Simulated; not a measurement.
# A relaxation, step by step

CH5BFNS, closed shell, PBE0-D4/def2-TZVP. Settings:

```yaml
hamiltonian: {xc: pbe0, dispersion: d4}
relax: {f_tol: 0.005, max_steps: 200}
```

Start, a step off a saddle point along its unstable mode:

```
10
angstrom
B -0.7760 -0.1376 -0.6364
S -0.0275 -0.7343 -2.3444
N 0.3184 -0.1493 0.1577
C 0.3546 0.1655 1.5703
H 0.9208 -0.4877 -1.1655
F -2.0821 0.1199 -0.5526
H 0.1476 0.4663 -2.9429
H 0.7374 -0.6815 2.1519
H -0.6211 0.4304 1.9981
H 1.0281 1.0083 1.7638
```

```json
{"step": "1", "energy less the last (meV)": "2758.5", "largest force component (eV/Å)": "1.300"}
{"step": "2", "energy less the last (meV)": "2636.1", "largest force component (eV/Å)": "1.825"}
{"step": "3", "energy less the last (meV)": "2455.2", "largest force component (eV/Å)": "2.440"}
{"step": "4", "energy less the last (meV)": "1688.3", "largest force component (eV/Å)": "3.354"}
{"step": "5", "energy less the last (meV)": "1100.9", "largest force component (eV/Å)": "3.344"}
{"step": "6", "energy less the last (meV)": "535.2", "largest force component (eV/Å)": "1.025"}
{"step": "7", "energy less the last (meV)": "328.3", "largest force component (eV/Å)": "0.856"}
{"step": "8", "energy less the last (meV)": "264.4", "largest force component (eV/Å)": "0.664"}
{"step": "9", "energy less the last (meV)": "222.0", "largest force component (eV/Å)": "0.309"}
{"step": "10", "energy less the last (meV)": "183.4", "largest force component (eV/Å)": "0.507"}
{"step": "11", "energy less the last (meV)": "142.6", "largest force component (eV/Å)": "0.883"}
{"step": "12", "energy less the last (meV)": "82.9", "largest force component (eV/Å)": "0.487"}
{"step": "13", "energy less the last (meV)": "40.2", "largest force component (eV/Å)": "0.411"}
{"step": "14", "energy less the last (meV)": "27.6", "largest force component (eV/Å)": "0.663"}
{"step": "15", "energy less the last (meV)": "7.7", "largest force component (eV/Å)": "0.272"}
{"step": "16", "energy less the last (meV)": "1.9", "largest force component (eV/Å)": "0.061"}
{"step": "17", "energy less the last (meV)": "1.4", "largest force component (eV/Å)": "0.154"}
{"step": "18", "energy less the last (meV)": "1.2", "largest force component (eV/Å)": "0.094"}
{"step": "19", "energy less the last (meV)": "0.0", "largest force component (eV/Å)": "0.013"}
{"step": "20", "energy less the last (meV)": "0.0", "largest force component (eV/Å)": "0.007"}
{"step": "21", "energy less the last (meV)": "0.0", "largest force component (eV/Å)": "0.005"}
```

Step 8, positions (Å) and forces (eV/Å):

| atom | x | y | z | Fx | Fy | Fz |
| --- | --- | --- | --- | --- | --- | --- |
| B1 | -0.656 | -0.161 | -0.857 | 0.084 | -0.382 | 0.520 |
| S2 | -0.331 | -0.730 | -2.602 | 0.076 | 0.664 | -0.034 |
| N3 | 0.369 | -0.190 | 0.090 | 0.368 | -0.063 | -0.192 |
| C4 | 0.349 | 0.149 | 1.492 | -0.570 | 0.134 | 0.087 |
| H5 | 1.287 | -0.481 | -0.205 | -0.114 | -0.005 | -0.341 |
| F6 | -1.897 | 0.147 | -0.456 | 0.153 | 0.146 | -0.170 |
| H7 | -0.122 | 0.541 | -3.052 | -0.123 | -0.496 | 0.109 |
| H8 | 0.669 | -0.696 | 2.111 | -0.028 | 0.043 | -0.047 |
| H9 | -0.672 | 0.420 | 1.778 | 0.167 | -0.028 | 0.048 |
| H10 | 1.004 | 1.001 | 1.702 | -0.013 | -0.013 | 0.019 |

Step 18, positions (Å) and forces (eV/Å):

```csv
atom,x,y,z,Fx,Fy,Fz
B1,-0.373,0.017,-0.907,0.014,0.008,0.094
S2,0.080,-0.383,-2.631,0.013,-0.005,-0.018
N3,0.532,-0.181,0.135,0.047,-0.013,0.030
C4,0.303,0.090,1.536,-0.081,0.021,-0.042
H5,1.446,-0.543,-0.071,0.034,-0.022,-0.076
F6,-1.592,0.506,-0.644,-0.019,0.005,-0.001
H7,-1.098,0.001,-3.144,-0.006,0.000,-0.005
H8,0.428,-0.812,2.142,-0.017,0.007,0.000
H9,-0.717,0.452,1.670,0.033,-0.005,0.017
H10,0.990,0.855,1.913,-0.016,0.004,0.001
```

Step 19, positions (Å) and forces (eV/Å):

| atom | x | y | z | Fx | Fy | Fz |
| --- | --- | --- | --- | --- | --- | --- |
| B1 | -0.368 | 0.016 | -0.902 | 0.005 | 0.000 | 0.012 |
| S2 | 0.079 | -0.377 | -2.630 | 0.000 | 0.000 | -0.003 |
| N3 | 0.542 | -0.182 | 0.134 | -0.013 | 0.004 | -0.003 |
| C4 | 0.301 | 0.091 | 1.533 | 0.006 | -0.002 | -0.003 |
| H5 | 1.456 | -0.543 | -0.080 | 0.003 | -0.001 | 0.002 |
| F6 | -1.589 | 0.499 | -0.633 | -0.003 | 0.000 | -0.002 |
| H7 | -1.104 | -0.003 | -3.139 | 0.001 | -0.001 | 0.002 |
| H8 | 0.411 | -0.812 | 2.141 | -0.003 | 0.005 | -0.001 |
| H9 | -0.716 | 0.461 | 1.658 | 0.008 | -0.003 | -0.004 |
| H10 | 0.988 | 0.851 | 1.918 | -0.004 | -0.004 | 0.001 |

Last step (21):

```xyz
10
angstrom
B -0.3680 0.0156 -0.9013
S 0.0808 -0.3716 -2.6309
N 0.5434 -0.1789 0.1337
C 0.3013 0.0910 1.5325
H 1.4587 -0.5371 -0.0808
F -1.5912 0.4918 -0.6323
H -1.1070 -0.0096 -3.1370
H 0.4002 -0.8144 2.1387
H -0.7122 0.4703 1.6553
H 0.9942 0.8429 1.9220
```

The run took about 59 s on 4 CPU threads of an Arm Neoverse V1 (shared host).
